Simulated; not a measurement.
Species: Ba3+. Configuration: [Kr] 4d10 5s2 5p5. All-electron calculation, Dirac Kohn-Sham, exchange-only LDA, spin-unpolarised, spherical densities, finite nucleus; open shells fill j = l - 1/2 first; Fermi nuclear charge, rms radius 4.8378 fm. Program: a radial shooting solver on a logarithmic mesh with Libxc functionals.

Radial electron density D(r) = 4 pi r^2 rho(r):

```
   r/bohr * D(r) (the largest magnitude, 95.4, reaches the edge; | marks zero)
 0.001029 |*
 0.001188 | *
 0.001361 | *
 0.001572 |  *
 0.001801 |   *
  0.00208 |    *
 0.002383 |     *
 0.002752 |      *
 0.003153 |        *
 0.003641 |          *
 0.004171 |            *
 0.004817 |               *
 0.005519 |                  *
 0.006323 |                     *
 0.007303 |                         *
 0.008367 |                             *
 0.009662 |                                 *
  0.01107 |                                    *
  0.01278 |                                       *
  0.01465 |                                         *
  0.01692 |                                          *
  0.01938 |                                          *
  0.02238 |                                         *
  0.02564 |                                       *
  0.02961 |                                     *
  0.03393 |                                     *
  0.03887 |                                     *
  0.04489 |                                       *
  0.05143 |                                           *
   0.0594 |                                                *
  0.06805 |                                                    *
  0.07859 |                                                      *
  0.09004 |                                                     *
    0.104 |                                                *
   0.1191 |                                           *
   0.1376 |                                       *
   0.1576 |                                       *
   0.1806 |                                          *
   0.2086 |                                             *
   0.2389 |                                             *
    0.276 |                                        *
   0.3162 |                               *
   0.3651 |                      *
   0.4183 |                *
   0.4831 |               *
   0.5535 |                 *
   0.6392 |                  *
   0.7323 |                *
   0.8458 |            *
    0.969 |        *
     1.11 |     *
    1.282 |    *
    1.469 |   *
    1.696 |  *
    1.944 |  *
    2.245 | *
    2.572 |*
     2.97 *
    3.402 *
    3.929 *
    4.502 *
    5.199 *
    5.957 *
```

D(r) has 4 maxima, at r = 0.0180, 0.0792, 0.224, 0.629 bohr, and minima at 0.0348, 0.148, 0.464 bohr, inside which lie 2.01, 11.20, 29.04 electrons.

The calculation behind this needed 0.12 s on one thread (processor not recorded).
